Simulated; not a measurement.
Charge is removed step by step from the 6p (averaged over the sub-levels emptied) level of Cn, starting from [Rn] 5f14 6d10 7s2. Method: Dirac Kohn-Sham, PBE, spin-unpolarised, spherical densities, finite nucleus; Fermi nuclear charge, rms radius 6.07 fm (estimated from 0.836 A^(1/3) + 0.57 fm); computed with a radial shooting solver on a logarithmic mesh with Libxc functionals.

| removed (e) | E - E(0) (eV) | eigenvalue (eV) | E minus straight line (eV) |
|---|---|---|---|
| 0 | 0.000 | -67.071 | 0.000 |
| 0.25 | 17.147 | -70.123 | -1.193 |
| 0.5 | 35.071 | -73.291 | -1.609 |
| 0.75 | 53.801 | -76.563 | -1.219 |
| 1 | 73.360 | -79.928 | 0.000 |

Removing the whole electron costs 73.360 eV by Delta-SCF, against 67.071 eV from minus the eigenvalue at the starting occupation. Slater's transition state (half an electron removed) gives 73.291 eV. Integrating minus the eigenvalue over the occupation (Janak's theorem) gives 73.360 eV. The mean slope of the eigenvalue, de/dn, is 12.9 eV per electron.

Timing: 5 timed runs behind this took 0.21 to 0.23 s of wall time each (median 0.22 s), on one thread (processor not recorded).
